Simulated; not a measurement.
Reactions of ClFGeH4OSi, SMILES `[OH][GeH]([F])[SiH2]Cl`.

Computed with an electronic-structure code on PBE0-D4/def2-TZVP structures; ΔE is electronic, products minus reactants. CBS: MP2 limit from def2 TZ/QZ plus the TZ coupled-cluster correction, frozen cores. This one scheme is used for every species. DFT in def2-TZVPP. For Ge outer-core shells are correlated without core-valence functions, which leaves a few kJ/mol of doubt a bond. Scalar relativity is left out up to krypton. Each species was taken in one conformer, which may not be the lowest.

| reaction | ωB97M-V (eV) | r2SCAN-D4 (eV) | ωB97X-V (eV) | CCSD(T)/CBS(def2) (eV) |
| --- | --- | --- | --- | --- |
| `[OH][GeH]([F])[SiH2]Cl` + `CCNN` → `[NH2][GeH]([OH])[F]` + `CCN[SiH2]Cl` | -2.57 | -2.52 | -2.50 | -2.63 |
| `[OH][GeH]([F])[SiH2]Cl` + `O[SiH](F)F` → `[OH][GeH]([F])[F]` + `O[SiH](F)[SiH2]Cl` | 1.10 | 1.08 | 1.02 | 1.13 |
| `[OH][GeH]([F])[SiH2]Cl` + `CN[SiH2]F` → `CN([SiH2]F)[SiH2]Cl` + `[OH][GeH2][F]` | -0.63 | -0.55 | -0.59 | -0.63 |
| `[OH][GeH]([F])[SiH2]Cl` + `BCC[SiH3]` → `[F][GeH2][SiH2]Cl` + `BCC(O)[SiH3]` | 1.39 | 1.44 | 1.37 | 1.45 |
| `[OH][GeH]([F])[SiH2]Cl` + `[SiH3]SC[SiH2]Cl` → `[OH][GeH]([F])[S][SiH3]` + `Cl[SiH2]C[SiH2]Cl` | -1.35 | -1.33 | -1.31 | -1.33 |
| `[OH][GeH]([F])[SiH2]Cl` + H₂S → `[OH][GeH]([F])[SH]` + `[SiH3]Cl` | -0.50 | -0.48 | -0.48 | -0.48 |
| `[OH][GeH]([F])[SiH2]Cl` → `[OH][GeH2][F]` + `[SiH]Cl` | 2.01 | 2.29 | 2.21 | 2.10 |
| `[OH][GeH]([F])[SiH2]Cl` + H₂ → `[OH][GeH]([F])[SiH3]` + HCl | 0.70 | 0.75 | 0.68 | 0.70 |
| `[OH][GeH]([F])[SiH2]Cl` + `F[Si](F)([SiH3])Cl` → `[OH][GeH]([F])[SiH3]` + `F[Si](F)(Cl)[SiH2]Cl` | 0.03 | 0.04 | 0.02 | 0.02 |
| `[OH][GeH]([F])[SiH2]Cl` + `[SH][GeH2][Cl]` → `Cl[SiH2][S][GeH2][Cl]` + `[OH][GeH2][F]` | -0.64 | -0.60 | -0.61 | -0.65 |

Largest T1 diagnostic: 0.013, for `[SiH]Cl`.

Wall times of runs on species here (2 to 14 atoms): PBE0-D4/def2-TZVPP single point (27 runs), 0.05 to 15 s each on 2 to 4 threads, plus one NVIDIA H100 GPU for 2 of the runs; PBE0-D4/def2-TZVP vibrational analysis (20 runs), 0.15 s to 3.2 min each on 2 to 4 threads, plus one NVIDIA H100 GPU for one of the runs. They ran on various AMD EPYC, Arm Neoverse and Intel Xeon processors (where recorded). Some hosts and some GPUs were shared, and the program was a development build.
